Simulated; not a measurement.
Results of a calculation; reference values are marked as such.
How relativity changes the ionisation of the polonium ion Po+ ([Hg] 6p3) to Po2+ ([Hg] 6p2). Spin-unpolarised spherical Kohn-Sham, PBEsol, point nucleus unless stated (finite: rms radius 5.5628 fm), a radial shooting solver on a logarithmic mesh with Libxc functionals. A level marked "c x" has the speed of light scaled by that factor and shares open shells by 2j + 1; other Dirac levels either fill j = l - 1/2 first or share by 2j + 1.

level,E(Po+) (hartree),E(Po2+) (hartree),IE (eV),HOMO,<r> HOMO (bohr)
non-rel.,-20675.1994,-20674.5760,16.966,6p,2.678
scalar-rel.,-22186.5589,-22185.9323,17.051,6p,2.615
"scalar-rel., finite nucleus",-22179.2945,-22178.6678,17.054,6p,2.615
"Dirac, 2j+1 shares",-22241.5481,-22240.9141,17.253,6p3/2,2.708
"Dirac, low j first",-22241.6513,-22241.0720,15.763,6p3/2,2.730
"Dirac, 2j+1 shares, finite nucleus",-22234.1810,-22233.5469,17.256,6p3/2,2.707
"Dirac, c x 0.75",-24205.5322,-24204.8719,17.967,6p3/2,2.766
"Dirac, c x 1.5",-21291.0806,-21290.4539,17.054,6p3/2,2.687
"Dirac, c x 3",-20819.8150,-20819.1909,16.984,6p3/2,2.680

NIST Atomic Spectra Database: 19 eV (semi-empirical). The relativistic part of the total energy of Po+ is -1559 hartree (Dirac, 2j+1 shares, finite nucleus), 7.5 % of the non-relativistic value. Spin polarisation and multiplet splitting of open shells are left out at every level.

Beside tabulated values, note that relativity, absent from the non-relativistic runs, is large for the heavy elements, and spin-unpolarised runs miss the spin-polarisation part of the exchange energy of open shells, and scalar-relativistic runs lack spin-orbit coupling.

Run times: 18 timed runs behind this took 0.13 to 0.21 s of wall time each (median 0.19 s), on one thread (processor not recorded).
